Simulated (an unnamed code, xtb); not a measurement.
One start relaxed at several levels (xtb for GFN2-xTB, else the unnamed code in def2-TZVP; correlated levels with the program's default frozen cores; the unnamed code runs restricted): [Zn(OH)]+ (intended: SMILES [OH][Zn+]), all coordinates scaled by 0.88.

```xyz
3

Zn     0.4115    -1.0794    -0.0846
O      0.1807     0.3852    -0.0910
H     -0.5923     0.6942     0.1755
```
Charge +1, spin multiplicity 1.

Bonds are judged by distance (1.2 times the sum of covalent radii, 1.32 for bridging hydrogen, 1.5 where pieces are held stiffly; atoms across a flat four-ring of two O, N, S or halogen bridges, and doubly bridged s-block atoms, are not joined).

```tsv
level	first stationary point	lowering from it (kcal/mol)	final structure	point group	O–Zn bonds (Å)	O–H bonds (Å)	lowest mode (cm⁻¹)	rough cost (core-s, shared machine)
GFN2-xTB	minimum	0.0	same bonds	Cs	1.685	0.993	525	-
HF	minimum	0.0	same bonds	Cs	1.742	0.944	709	30
CAM-B3LYP	minimum	0.0	same bonds	Cs	1.748	0.970	702	40
MP2	minimum	0.0	same bonds	Cs	1.747	0.975	691	50
CCSD(T)	minimum	0.0	same bonds	Cs	1.761	0.973	668	800
```

MP2, CCSD(T): Frozen core orbitals: 6, fewer than the noble-gas cores hold.
